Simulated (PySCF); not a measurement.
PySCF input for Ga(H)3(SH2) (GaH₅S), SMILES S.[GaH3] (of its parts, which are bonded in the computed structure), neutral, multiplicity 1, TDA-CAM-B3LYP/def2-SVPD. Coordinates come from a B3LYP-D3(BJ)/def2-TZVP optimisation.

```python
import numpy as np
from pyscf import gto, scf, dft, tdscf

mol = gto.M(
    atom='''
    Ga   -0.92055364   -0.00390840    0.00000000
    H    -1.07841194    0.77500539    1.35923343
    H    -1.07841194    0.77500535   -1.35923346
    H    -1.04266939   -1.57505754    0.00000002
    S     1.73958045    0.10831938   -0.00000000
    H     1.95168445   -0.79345137    0.97371435
    H     1.95168445   -0.79345139   -0.97371432
    ''',
    basis='def2-SVPD',
    charge=0,
    spin=0,
    symmetry=True,
    max_memory=1600,
    verbose=4,
)
mf = dft.RKS(mol, xc='cam-b3lyp').density_fit(auxbasis='def2-universal-jkfit')
mf.grids.level = 3
mf.conv_tol = 1e-9
mf.max_cycle = 100
mf.kernel()
mf.grids = dft.Grids(mol).set(level=1).build(with_non0tab=True)  # coarser grid for the response kernel
td = tdscf.TDA(mf)
td.singlet = True
td.nstates = 10
td.conv_tol = 1e-4
td.kernel(x0=td.get_init_guess(mf, 15))
td.analyze()
tt = tdscf.TDA(mf)
tt.singlet = False
tt.nstates = 4
tt.conv_tol = 1e-4
tt.kernel(x0=tt.get_init_guess(mf, 9))
tt.analyze(verbose=3)
```

Program output:

```
PySCF version 2.14.0

[INPUT] verbose = 4
[INPUT] num. atoms = 7
[INPUT] num. electrons = 52
[INPUT] charge = 0
[INPUT] spin (= nelec alpha-beta = 2S) = 0
[INPUT] symmetry True subgroup None
[INPUT] Mole.unit = angstrom
[INPUT] Symbol           X                Y                Z      unit          X                Y                Z       unit  Magmom
[INPUT]  1 Ga    -0.920553640000  -0.003908400000   0.000000000000 AA   -1.739594262571  -0.007385805585   0.000000000000 Bohr   0.0
[INPUT]  2 H     -1.078411940000   0.775005390000   1.359233430000 AA   -2.037903216061   1.464547932162   2.568578922053 Bohr   0.0
[INPUT]  3 H     -1.078411940000   0.775005350000  -1.359233460000 AA   -2.037903216061   1.464547856573  -2.568578978745 Bohr   0.0
[INPUT]  4 H     -1.042669390000  -1.575057540000   0.000000020000 AA   -1.970359585567  -2.976427381031   0.000000037795 Bohr   0.0
[INPUT]  5 S      1.739580450000   0.108319380000   0.000000000000 AA    3.287330622148   0.204693962183   0.000000000000 Bohr   0.0
[INPUT]  6 H      1.951684450000  -0.793451370000   0.973714350000 AA    3.688149092072  -1.499405782461   1.840053445059 Bohr   0.0
[INPUT]  7 H      1.951684450000  -0.793451390000  -0.973714320000 AA    3.688149092072  -1.499405820255  -1.840053388367 Bohr   0.0

nuclear repulsion = 162.540640980419
point group symmetry = Cs
symmetry origin: [-3.63408859e-10  4.36090645e-09  7.26817730e-10]
symmetry axis x: [ 1.00000000e+00 -2.29484620e-09  8.74217766e-10]
symmetry axis y: [-2.29484619e-09 -1.00000000e+00 -1.02004613e-08]
symmetry axis z: [-8.74217790e-10 -1.02004613e-08  1.00000000e+00]
num. orbitals of irrep A' = 67
num. orbitals of irrep A" = 38
number of shells = 45
number of NR pGTOs = 175
number of NR cGTOs = 105
basis = def2-SVPD
ecp = {}


[settings echo left out]
init E= -2325.04125509074
HOMO (A') = -0.323954641522085  LUMO (A') = -0.0204527674590382  gap/eV = 8.25871
cycle= 1 E= -2325.75029090379  delta_E= -0.709  |g|= 0.459  |ddm|= 2.31
HOMO (A") = -0.336995802161525  LUMO (A') = -0.00965653040263703  gap/eV = 8.90736
cycle= 2 E= -2325.75867811844  delta_E= -0.00839  |g|= 0.482  |ddm|= 0.623
HOMO (A') = -0.335337316458424  LUMO (A') = -0.00189098991337877  gap/eV = 9.07354
cycle= 3 E= -2325.78210038686  delta_E= -0.0234  |g|= 0.0306  |ddm|= 0.34
HOMO (A') = -0.341995871358155  LUMO (A') = 0.00185674928509405  gap/eV = 9.35671
cycle= 4 E= -2325.78231329122  delta_E= -0.000213  |g|= 0.00793  |ddm|= 0.0413
HOMO (A') = -0.342452265778017  LUMO (A') = 0.00173515552328496  gap/eV = 9.36582
cycle= 5 E= -2325.78233903148  delta_E= -2.57e-05  |g|= 0.0017  |ddm|= 0.0156
HOMO (A') = -0.34218828938694  LUMO (A') = 0.00164859006166473  gap/eV = 9.35628
cycle= 6 E= -2325.78234015823  delta_E= -1.13e-06  |g|= 0.000596  |ddm|= 0.0038
HOMO (A') = -0.342178423315519  LUMO (A') = 0.00168259933428949  gap/eV = 9.35694
cycle= 7 E= -2325.78234027713  delta_E= -1.19e-07  |g|= 7.48e-05  |ddm|= 0.00115
HOMO (A') = -0.342192372888763  LUMO (A') = 0.00167636567803697  gap/eV = 9.35714
cycle= 8 E= -2325.78234028043  delta_E= -3.3e-09  |g|= 1.18e-05  |ddm|= 0.000195
HOMO (A') = -0.342191330193629  LUMO (A') = 0.00167578134337765  gap/eV = 9.35710
cycle= 9 E= -2325.78234028054  delta_E= -1.07e-10  |g|= 3.05e-06  |ddm|= 3.74e-05
HOMO (A') = -0.342191147999448  LUMO (A') = 0.00167597277703724  gap/eV = 9.35710
Extra cycle  E= -2325.78234028056  delta_E= -2.05e-11  |g|= 1.17e-06  |ddm|= 7.08e-06
converged SCF energy = -2325.78234028056
tot grids = 26096


******** <class 'pyscf.tdscf.rks.TDA'> for <class 'pyscf.df.df_jk.DFSymAdaptedRKS'> ********
nstates = 10 singlet
deg_eia_thresh = 1.000e-03
wfnsym = None
conv_tol = 0.0001
eigh lindep = 1e-12
eigh level_shift = 0
eigh max_cycle = 100


Excitation energies (eV)
[6.31110099 6.38182414 6.72835233 6.92288604 7.10181918 7.11641032
 7.31763774 7.40018296 8.24293262 8.24467265]

** Singlet excitation energies and oscillator strengths **
Excited State   1:   A'      6.31110 eV    196.45 nm  f=0.0012
      26 -> 27       -0.57317
      26 -> 28        0.34611
      26 -> 30        0.17937
Excited State   2:   A"      6.38182 eV    194.28 nm  f=0.0004
      25 -> 27        0.54168
      25 -> 28       -0.37757
      25 -> 30       -0.18898
Excited State   3:   A"      6.72835 eV    184.27 nm  f=0.0000
      24 -> 29       -0.66270
      26 -> 29       -0.17446
Excited State   4:   A'      6.92289 eV    179.09 nm  f=0.0557
      24 -> 27        0.48553
      26 -> 27        0.25052
      26 -> 28        0.41652
Excited State   5:   A'      7.10182 eV    174.58 nm  f=0.1227
      24 -> 27       -0.47250
      26 -> 27        0.26346
      26 -> 28        0.42043
Excited State   6:   A"      7.11641 eV    174.22 nm  f=0.0881
      25 -> 27       -0.38586
      25 -> 28       -0.57467
Excited State   7:   A"      7.31764 eV    169.43 nm  f=0.0011
      24 -> 29        0.17198
      26 -> 29       -0.67945
Excited State   8:   A'      7.40018 eV    167.54 nm  f=0.0291
      25 -> 29        0.69260
Excited State   9:   A"      8.24293 eV    150.41 nm  f=0.0001
      25 -> 32       -0.16145
      25 -> 34        0.48964
      26 -> 31       -0.19891
      26 -> 35        0.40131
Excited State  10:   A'      8.24467 eV    150.38 nm  f=0.6014
      24 -> 28       -0.61381
      24 -> 30        0.10543
      24 -> 32        0.16759
      24 -> 33        0.11313
      25 -> 31       -0.12787

** Transition electric dipole moments (AU) **
state          X           Y           Z        Dip. S.      Osc.
  1        -0.0831      0.0244     -0.0000      0.0075      0.0012
  2         0.0000      0.0000      0.0476      0.0023      0.0004
  3         0.0000     -0.0000     -0.0116      0.0001      0.0000
  4         0.4705     -0.3277      0.0000      0.3287      0.0557
  5        -0.6074     -0.5799     -0.0000      0.7052      0.1227
  6        -0.0000     -0.0000     -0.7110      0.5056      0.0881
  7        -0.0000     -0.0000      0.0780      0.0061      0.0011
  8         0.3531      0.1886      0.0000      0.1603      0.0291
  9        -0.0000      0.0000     -0.0159      0.0003      0.0001
 10         1.7253      0.0317     -0.0000      2.9775      0.6014

** Transition velocity dipole moments (imaginary part, AU) **
state          X           Y           Z        Dip. S.      Osc.
  1        -0.0184     -0.0225     -0.0000      0.0008      0.0024
  2         0.0000      0.0000     -0.0171      0.0003      0.0008
  3         0.0000     -0.0000     -0.0051      0.0000      0.0001
  4         0.1359     -0.0731      0.0000      0.0238      0.0624
  5        -0.1581     -0.1477     -0.0000      0.0468      0.1195
  6         0.0000     -0.0000     -0.1720      0.0296      0.0754
  7         0.0000     -0.0000      0.0318      0.0010      0.0025
  8         0.0810      0.0472      0.0000      0.0088      0.0215
  9        -0.0000      0.0000     -0.0026      0.0000      0.0000
 10         0.3987      0.0016     -0.0000      0.1590      0.3498

** Transition magnetic dipole moments (imaginary part, AU) **
state          X           Y           Z
  1        -0.0000      0.0000      1.3609
  2        -0.0210     -1.2172      0.0000
  3         0.2065     -0.6959     -0.0000
  4         0.0000      0.0000     -0.3529
  5        -0.0000      0.0000     -0.0774
  6         0.0437      0.4113     -0.0000
  7         0.5117     -0.4089     -0.0000
  8        -0.0000     -0.0000      0.4494
  9        -1.5116     -0.1681      0.0000
 10        -0.0000     -0.0000      0.3413


******** <class 'pyscf.tdscf.rks.TDA'> for <class 'pyscf.df.df_jk.DFSymAdaptedRKS'> ********
nstates = 4 triplet
deg_eia_thresh = 1.000e-03
wfnsym = None
conv_tol = 0.0001
eigh lindep = 1e-12
eigh level_shift = 0
eigh max_cycle = 100


Excitation energies (eV)
[5.87675577 5.93392016 6.22068612 6.4593522 ]

** Triplet excitation energies and oscillator strengths **
Excited State   1:   A'      5.87676 eV    210.97 nm  f=0.0000
Excited State   2:   A"      5.93392 eV    208.94 nm  f=0.0000
Excited State   3:   A"      6.22069 eV    199.31 nm  f=0.0000
Excited State   4:   A'      6.45935 eV    191.95 nm  f=0.0000
```

Self-consistency was reached.

Cost: about 60 core-seconds (a rough figure).
